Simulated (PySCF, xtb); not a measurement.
CClSi2: which of two structures lies lower

Structure I: a doublet given by its coordinates. Structure II: `[Si]=C=[Si]Cl`, a doublet. Both are isolated molecules in the gas phase, relaxed with PBE0-D3(BJ)/def2-SVP.

I (Å):

```xyz
4

C    -0.5932   -0.0123    0.2345
Cl   -0.7926    1.0103    1.5909
Si    0.8960   -0.9295   -0.3342
Si   -1.3450   -0.7450   -1.1803
```

Close contacts (Å): C1–Cl2 1.71, C1–Si3 1.84, C1–Si4 1.76, Si3–Si4 2.40.

II (Å):

```xyz
4

C    -2.2564   -1.0941    1.8231
Cl   -1.3256   -2.8696   -0.8305
Si   -2.9090   -0.0657    2.9992
Si   -1.2639   -2.3157    1.1649
```

Energies in hartree; the thermal terms are from GFN2-xTB frequencies at re-optimised GFN2-xTB minima (ideal gas, soft modes damped towards free rotors, one conformer each, 298.15 K, 1 atm) and include the zero-point energy:

```
                               I            II
E, CCSD(T)/def2-SVP  −1075.221993  −1075.234177
    E, MP2/def2-SVP  −1075.164875  −1075.179244
  E, MP2/def2-TZVPP  −1075.686015  −1075.703414
  zero-point energy      0.006556      0.006350
       H(298 K) − E      0.012354      0.012752
       G(298 K) − E     −0.022149     −0.024274
```

Q: Correct the CCSD(T) difference for the basis set by the MP2 change, then work out ΔE, ΔE₀, ΔH and ΔG for I → II in kcal/mol (1 Eh = 627.51 kcal/mol) and the equilibrium ratio [II]/[I].

A: 1. Differences II − I: CCSD(T) −0.012184, MP2 in the small set −0.014369, MP2 in the large set −0.017399 Eh.
2. ΔE = −0.012184 + (−0.017399 − (−0.014369)) = −0.015214 Eh = −9.55 kcal/mol.
3. ΔE₀ = ΔE + ΔZPE = −0.015214 + (−0.000206) Eh = −9.68 kcal/mol.
4. ΔH = ΔE + (+0.000398) Eh = −9.30 kcal/mol.
5. ΔG = ΔE + (−0.002125) Eh = −10.88 kcal/mol, so ΔS = (ΔH − ΔG)/T = +22.2 J/(mol K).
6. kT = 0.9442 mEh, so K = [II]/[I] = exp(−ΔG/kT) = exp(+18.36) ≈ 9.4 × 10^7.

Structure II is favoured at this temperature. An error of 1 kcal/mol in ΔG would change K by a factor of 5.4. Mirror images and further conformers aren't counted.

Other levels gave ΔE = −16.2 (GFN2-xTB); −3.7 (HF/STO-3G, GFN2-xTB geometries); −9.2 (r2SCAN-D4/def2-SVP, GFN2-xTB geometries); −5.5 (PBE0-D3(BJ)/def2-SVP); −11.9 (HF/def2-SVP); −9.0 (MP2/def2-SVP); −7.6 (CCSD(T)/def2-SVP) kcal/mol. Open shells are spin-unrestricted. The correlated steps freeze 16 core orbitals. Programs: PySCF 2.14.0, xtb 6.7.1.

Wall-clock times with 4 atoms in the input: PySCF (10 runs), 0.78 to 88 s each. They ran on 2 threads of Arm Neoverse V2. The times give a sense of scale. The hosts were shared with other jobs.
